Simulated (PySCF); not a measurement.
B(H)3(MeCN) (C2H6BN), SMILES B.CC#N (of its parts, which are bonded in the computed structure), neutral, multiplicity 1.

Coordinates come from a ωB97X-D3(BJ)/def2-SVP optimisation.

Level of theory: TDDFT-M06-2X/def2-SVPD (PySCF).

Vertical excitations; the highest root listed may be one member of a degenerate set. Gas-phase values at a fixed geometry. State labels are in the subgroup Cs.

```
state  symmetry  energy (eV)  λ (nm)      f                                                                  main pairs
-----  --------  -----------  ------  -----  --------------------------------------------------------------------------
S1           A"         6.07     204  0.000                                        HOMO→LUMO+2 42 %, HOMO−1→LUMO+1 42 %
S2           A"         6.53     190  0.008                                 HOMO−1→LUMO+1, HOMO→LUMO+2 (degenerate set)
S3           A'         6.53     190  0.008                                 HOMO−1→LUMO+2, HOMO→LUMO+1 (degenerate set)
S4           A"         7.02     177  0.013                                                  HOMO→LUMO (degenerate set)
S5           A'         7.02     177  0.013                                                HOMO−1→LUMO (degenerate set)
S6           A'         7.41     167  0.650                                        HOMO→LUMO+1 48 %, HOMO−1→LUMO+2 48 %
S7           A"         8.25     150  0.060                                   HOMO→LUMO+3, HOMO→LUMO+4 (degenerate set)
S8           A'         8.25     150  0.060                               HOMO−1→LUMO+3, HOMO−1→LUMO+4 (degenerate set)
S9           A"         8.38     148  0.000  HOMO−3→LUMO+1 39 %, HOMO−4→LUMO+2 39 %, HOMO→LUMO+2 6 %, HOMO−1→LUMO+1 6 %
S10          A"         8.86     140  0.013                                          HOMO→LUMO+4 70 %, HOMO→LUMO+9 13 %
T1           A'         5.71     217      0  HOMO−1→LUMO+2 40 %, HOMO→LUMO+1 40 %, HOMO−3→LUMO+2 7 %, HOMO−4→LUMO+1 7 %
T2           A"         6.13     202      0                                        HOMO→LUMO+2 43 %, HOMO−1→LUMO+1 43 %
T3           A"         6.19     200      0                                 HOMO−1→LUMO+1, HOMO→LUMO+2 (degenerate set)
T4           A'         6.19     200      0                                 HOMO→LUMO+1, HOMO−1→LUMO+2 (degenerate set)
```
Triplets are in the Tamm–Dancoff approximation, which puts them higher than full response would, so one can lie above its singlet here.
